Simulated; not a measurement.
Total energies of C₉H₁₂ (`Cc1cc(C)cc(C)c1`).

```xyz
21

C     0.699    1.628    2.295
C     0.321    0.788    1.112
C     0.209   -0.592    1.229
C    -0.102   -1.390    0.134
C    -0.248   -2.874    0.283
C    -0.300   -0.778   -1.099
C    -0.204    0.600   -1.248
C    -0.457    1.247   -2.576
C     0.109    1.369   -0.133
H     1.786    1.725    2.373
H     0.343    1.185    3.227
H     0.286    2.635    2.215
H     0.372   -1.059    2.196
H     0.376   -3.256    1.093
H    -1.284   -3.143    0.513
H     0.028   -3.395   -0.636
H    -0.536   -1.391   -1.965
H     0.121    2.166   -2.689
H    -0.199    0.578   -3.400
H    -1.514    1.510   -2.687
H     0.194    2.447   -0.237
```

Total charge 0; spin multiplicity 1. All single points use the PBE0-D4/def2-TZVP geometry. Basis def2-TZVPP.

RPA on PBE orbitals: Hartree–Fock energy of these orbitals -347.86137 Eh, correlation -2.39080 Eh (frozen core).

```csv
functional,energy without D4 (Eh),D4 term (kJ/mol)
LDA (SPW92),-347.05143,–
PBE,-349.84459,-54.1
revPBE,-350.21674,-175.9
BLYP,-350.14243,-118.7
r2SCAN,-350.11141,-14.8
PBE0,-349.89491,-45.9
B3LYP,-350.33609,-85.7
r2SCAN0,-350.07903,-17.0
HSE06 (plane-wave form),-349.87389,-42.6
BHLYP,-350.10226,-60.8
CAM-B3LYP,-350.11772,-46.2
LC-ωPBE,-350.07692,–
ωB97M-V,-350.15499,–
B2PLYP,-349.99936,–
```

(1) Give the same for B97M-V, r2SCANh, ωB97X-V, PBE-QIDH. (Estimate.)

B3LYP takes the VWN-RPA correlation (the form of Gaussian; ORCA's B3LYP/G). HSE06 is the plane-wave form, built on full-range PBE exchange. The double hybrids freeze the cores in their second-order part.

Answers

(1) Computed: 
| functional | energy without D4 (Eh) | D4 term (kJ/mol) |
| --- | --- | --- |
| B97M-V | -350.34809 | – |
| r2SCANh | -350.09782 | -15.5 |
| ωB97X-V | -350.22486 | – |
| PBE-QIDH | -349.84216 | – |

LC-ωPBE has ω = 0.4 bohr⁻¹.

Wall-clock times of runs on this molecule (21 atoms): LC-wPBE/def2-TZVPP single point, 2.7 s; wB97X-V/def2-TZVPP single point, 3.2 s; PBE0-D4/def2-TZVPP single point, 3.5 s; wB97M-V/def2-TZVPP single point, 5.5 s; B97M-V/def2-TZVPP single point, 5.5 s; PBE0-D4/def2-TZVP relaxation, 11 s. They ran on one NVIDIA H100 GPU, with 2 threads of AMD EPYC 7R13. The hosts and some GPUs were shared with other jobs. The program was a development build.
